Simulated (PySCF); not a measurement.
B(H)2(Me)(OH2) (CH7BO), SMILES CB.O (of its parts, which are bonded in the computed structure), neutral, multiplicity 1.

Coordinates come from a PBE0-D3(BJ)/def2-TZVP optimisation.

The numbers are results of PySCF with ωB97X/def2-TZVPD, not measurements.

Gas-phase values at a fixed geometry.

Computed frontier levels, gap, dipole moment and polarisability:
* **highest occupied level**: -10.28 eV
* **lowest empty level**: 1.01 eV
* **orbital gap**: 11.29 eV
* **dipole moment**: 3.95 D
* **quadrupole, principal values (traceless, Buckingham form, about the centre of nuclear charge)**: -6.33, -1.98, 8.31 D·Å
* **mean static polarisability**: 39.6 bohr³ (5.87 Å³)
* **polarisability, principal values**: 37.1, 38.8, 42.8 bohr³
